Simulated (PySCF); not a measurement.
**Distorted geometries of Ra(OH)2**

Ra(OH)2 (singlet). PySCF 2.14.0, RKS PBE0, Ra CRENBL with ECP78, O def2-SVP, H def2-SVP; non-relativistic Hamiltonian with scalar-relativistic core potentials where named; density fitting; no spin-orbit coupling. Relaxed geometry:

```xyz
5

Ra    0.3851   -1.1439    0.0778
O    -0.0345    0.2341    1.9290
H    -0.2769    0.9937    2.4617
O    -0.0345   -0.0292   -1.9430
H    -0.2769    0.6513   -2.5735
```

Problem. Order these distorted geometries by energy above the relaxed one, lowest first.
A.
```xyz
5

Ra    0.3203   -1.2183    0.0333
O     0.0305    0.2432    1.9342
H    -0.2824    1.0485    2.4320
O    -0.0529    0.0445   -1.9413
H    -0.2532    0.5882   -2.5062
```
B.
```xyz
5

Ra    0.3425   -1.1329    0.0882
O    -0.0738    0.2339    1.8884
H    -0.2427    0.9724    2.4504
O     0.0306    0.0121   -1.9677
H    -0.2942    0.6205   -2.5073
```
C.
```xyz
5

Ra    0.3310   -1.1655    0.0808
O    -0.0886    0.1741    1.8967
H    -0.1961    1.0758    2.4824
O    -0.0886    0.0910   -1.9998
H    -0.1954    0.5305   -2.5081
```

Solution. B (0.26 eV), A (0.96 eV), C (4.80 eV).

Problem. Which forces (eV/Å) act in the one that lies 0.26 eV up?

Solution. 
```
Ra   0.14 -0.29 -0.71
O    0.08 -0.32 -0.03
H   -0.20  0.70  0.53
O    2.15 -4.37  4.03
H   -2.17  4.28 -3.82
```
Forces carry noise of the integration grid, about 0.01 to 0.03 eV/Å.

Run times: 5 timed runs behind this (inputs of 5 atoms) took 1.7 to 38 s of wall time each (median 1.8 s), on 2 threads of Intel Xeon Platinum 8488C (Sapphire Rapids). The hosts were shared with other jobs, which can slow a run.
